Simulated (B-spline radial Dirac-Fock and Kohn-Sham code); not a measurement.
# Lr: input and output of one calculation

ΔSCF core binding energies without Breit or QED terms, calculated with a B-spline atomic structure program.

Input (task.json):

```json
{"items": [{"Z": 103, "q": 0, "cfg": [[1, 0, 2], [2, 0, 2], [2, 1, 6], [3, 0, 2], [3, 1, 6], [3, 2, 10], [4, 0, 2], [4, 1, 6], [4, 2, 10], [4, 3, 14], [5, 0, 2], [5, 1, 6], [5, 2, 10], [5, 3, 14], [6, 0, 2], [6, 1, 6], [7, 0, 2], [7, 1, 1]], "A": 266, "rrms": 5.9465, "do": "settings", "holes": ["K", "L3", "M5"],
  "settings": [{"rel": "dirac", "method": "hf", "nuc": "fermi", "radius_factor": 0.5, "rmax": 45.0, "h": 0.3, "order": 8, "points": 10, "c_factor": 1.0, "maxit": 60, "damp": 0.5, "ndamp": 3, "tol": 1e-08}]}]}
```

Command: `python xray2_run.py task.json out`

Ground-state iterations:

```
iter   energy (Ha)        error
   1   -37737.24588420  5.87e+00
   2   -37739.90836915  4.22e-01
   3   -37741.80897341  1.14e-01
   4   -37741.86045880  5.27e-02
   5   -37741.86285340  1.14e-02
   6   -37741.86319471  3.37e-03
   7   -37741.86336876  1.26e-03
   8   -37741.86339831  7.61e-05
   9   -37741.86339864  2.12e-05
  10   -37741.86339867  5.97e-06
  11   -37741.86339867  1.39e-07
```

The ground state converged in 11 iterations, with total energy -37741.86340 Ha, virial ratio 1.75619 and highest orbital energy -3.51 eV. ΔSCF binding energies: K (1s) 154425.2 eV, L3 (2p3/2) 22448.7 eV, M5 (3d5/2) 4895.3 eV.
